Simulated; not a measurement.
Gd2+, 62 electrons, occupied as [Xe] 4f7 5f1 (not the ground configuration). Method: Dirac Kohn-Sham, Wu-Cohen GGA, spin-unpolarised, spherical densities, point nucleus; open shells fill j = l - 1/2 first; computed with a radial shooting solver on a logarithmic mesh with Libxc functionals.

Radial electron density D(r) = 4 pi r^2 rho(r):

```
   r/bohr * D(r) (the largest magnitude, 113, reaches the edge; | marks zero)
 0.001076 | *
 0.001482 |   *
 0.002041 |     *
 0.002811 |         *
 0.003872 |              *
 0.005332 |                      *
 0.007342 |                              *
  0.01011 |                                     *
  0.01392 |                                         *
  0.01918 |                                        *
  0.02641 |                                     *
  0.03637 |                                       *
  0.05008 |                                                *
  0.06897 |                                                      *
  0.09498 |                                              *
   0.1298 |                                         *
   0.1787 |                                               *
   0.2461 |                                      *
   0.3389 |                    *
   0.4667 |                      *
   0.6427 |                   *
   0.8851 |         *
    1.219 |     *
    1.679 |  *
    2.312 |*
    3.183 *
    4.384 *
    6.037 *
    8.314 *
    11.45 *
    15.77 *
```

D(r) has 5 maxima, at r = 0.0152, 0.0673, 0.187, 0.518, 5.31 bohr, and minima at 0.0295, 0.124, 0.370, 3.80 bohr, inside which lie 2.02, 11.18, 29.30, 61.14 electrons.

The calculation behind this needed 0.3 s (wall time) on one thread of Arm Neoverse N1. The host was shared, so the time is rough.
